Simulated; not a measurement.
Values are calculated unless marked as measured or tabulated.
All-electron atom: the zirconium ion Zr8+ in [Ar] 3d10 4s1 4p3 (not the ground configuration). Code: a radial shooting solver on a logarithmic mesh with Libxc functionals. Model: scalar-relativistic Kohn-Sham, PBEsol, spin-polarised, spherical densities, finite nucleus; open shells are filled with parallel spins first (spin-orbit coupling, left out, can overturn this in heavy ions); Fermi nuclear charge, rms radius 4.2694 fm.

Unscreened Slater integrals over Kohn-Sham orbitals (eV). They are taken over the spin-up orbitals.

| integral | value |
|---|---|
| F0(4p,4p) | 20.641 |
| F2(4p,4p) | 11.025 |
| F0(4p,4s) | 21.303 |
| G1(4p,4s) | 14.616 |
| F0(4p,3d) | 26.358 |
| F2(4p,3d) | 6.6611 |
| G1(4p,3d) | 2.2537 |
| G3(4p,3d) | 2.1804 |
| F0(4p,3p) | 26.265 |
| F2(4p,3p) | 6.7875 |
| G0(4p,3p) | 1.8075 |
| G2(4p,3p) | 2.1567 |
| F0(4s,4s) | 22.054 |
| F0(4s,3d) | 27.800 |
| G2(4s,3d) | 2.5272 |
| F0(4s,3p) | 27.701 |
| G1(4s,3p) | 2.3648 |
| F0(3d,3d) | 55.284 |
| F2(3d,3d) | 27.106 |
| F4(3d,3d) | 17.193 |
| F0(3d,3p) | 53.891 |
| F2(3d,3p) | 26.041 |
| G1(3d,3p) | 30.690 |
| G3(3d,3p) | 19.392 |
| F0(3p,3p) | 53.254 |
| F2(3p,3p) | 26.792 |

Derived for the open shells (J is the average intra-shell exchange parameter used in DFT+U). 4p: J = F2/5 = 2.205 eV.

Time and hardware: the run behind this took 0.16 s (wall time) on one thread (processor not recorded).
